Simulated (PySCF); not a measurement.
Isomers of C7H10, one GFN2-xTB conformer each. Single-point energies are computed at wB97X-D/def2-SVPD (PySCF, gas phase, no added dispersion term), electronic only.

Task: Rank them by wB97X-D/def2-SVPD energy, lowest first (kJ/mol).
A. `[CH2:1]=[CH:2][C@H:3]1[CH2:4][C:5]12[CH2:6][CH2:7]2` with C1–C2–C3–C4 145°
B. `[CH2:1]=[C:2]1[CH:3]=[C:4]1[CH2:5][CH2:6][CH3:7]` with C3–C4–C5–C6 0°, C4–C5–C6–C7 180°
C. `[CH2:1]=[CH:2][C:3](=[CH2:4])/[CH:5]=[CH:6]\[CH3:7]` with C1–C2–C3–C4 168°, C2–C3–C5–C6 -63°

Result: C (0.0), A (54.6), B (111.5).

As drawn, the highest has a three-membered ring, which the lowest lacks. GFN2-xTB itself gives, in the same order: 8.7, 0.0, 94.0. GFN2-xTB puts C=C[C@H]1CC12CC2 lowest instead; measured from each level's own lowest isomer, the values differ by up to 54.6 kJ/mol (C=C[C@H]1CC12CC2: 0.0 against 54.6).

Task: Which frontier levels, dipoles and rotational constants go with these structures?

Result: 
```tsv
SMILES	HOMO (eV, wB97X-D/def2-SVPD)	LUMO (eV)	dipole (D)	A, B, C (MHz)
C=CC(=C)/C=C\C	-8.34	0.84	0.43	3278, 2377, 1684
C=C[C@H]1CC12CC2	-8.67	2.13	0.57	5593, 1715, 1548
C=C1C=C1CCC	-7.62	1.73	2.71	9709, 1136, 1036
```

Time and hardware: 3 timed runs behind this (TDDFT wB97X-D/def2-SVPD; inputs of 17 atoms) took 36 to 71 s of wall time each, on one thread of Arm Neoverse N1 (where recorded). Some hosts were shared, so the times are rough.
